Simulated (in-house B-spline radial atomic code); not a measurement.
Configurations of Ra VI (Ra5+), with energies counted from [Xe] 4f14 5d10 6s2 (6p1/2)2 (6p3/2)1. All numbers are computed (Dirac-Hartree-Fock, average of each configuration as written; Fermi nucleus of rms radius 5.7211 fm) with a radial B-spline atomic code at the basis-set limit, not measured. Energies include first-order Breit, QED and recoil terms.

Occupations are held fixed; configurations that lie above the ionisation limit could autoionise.

| configuration | E - E(ref) (eV) | highest orbital | its <r> (bohr) |
| --- | --- | --- | --- |
| [Xe] 4f14 5d10 6s2 (6p3/2)3 | 14.166 | 6p3/2 | 1.943 |
| [Xe] 4f14 5d10 6s1 (6p3/2)4 | 38.205 | 6p3/2 | 1.943 |
| [Xe] 4f14 5d10 6s2 (6p3/2)2 (8d3/2)1 | 62.132 | 8d3/2 | 7.113 |
| [Xe] 4f14 5d10 6s2 (6p3/2)2 (8f5/2)1 | 66.695 | 8f5/2 | 9.455 |
| [Xe] (4f5/2)5 (4f7/2)8 5d10 6s2 (6p1/2)2 (6p3/2)1 (6g7/2)1 | 333.62 | 6g7/2 | 6.994 |
| [Kr] (4d3/2)3 (4d5/2)6 4f14 5s2 5p6 5d10 6s2 (6p1/2)2 (6p3/2)1 7s1 | 661.52 | 7s1/2 | 3.134 |

Q: Order these further configurations by energy, lowest first.
A. [Xe] 4f14 5d10 6s2 (6p1/2)1 (6p3/2)2
B. [Xe] 4f14 5d10 6s2 (6p3/2)2 (10d3/2)1
C. [Xe] 4f14 5d10 6s2 (6p1/2)2 (7p1/2)1
D. [Xe] (4f5/2)5 (4f7/2)8 5d10 6s2 (6p3/2)3 7s1
E. [Kr] (4d3/2)3 (4d5/2)6 4f14 5s2 5p6 5d10 6s2 (6p3/2)3 10s1

A: A (6.5777 eV), C (29.455 eV), B (69.749 eV), D (322.91 eV), E (706.57 eV).

Q: How far above the reference does [Kr] (4d3/2)4 (4d5/2)5 4f14 5s2 5p6 5d10 6s2 (6p1/2)1 (6p3/2)2 (6f7/2)1 lie?

A: 650.6 eV; its least bound orbital is 6f7/2 with <r> = 3.846 bohr.

Q: How far above the reference does [Xe] 4f14 5d10 6s2 (6p3/2)2 (10g9/2)1 lie?

A: 73.453 eV; its least bound orbital is 10g9/2 with <r> = 22.73 bohr.

Run times: 14 timed runs behind this took 1.4 to 3.5 s of wall time each (median 1.6 s), on one thread (processor not recorded).
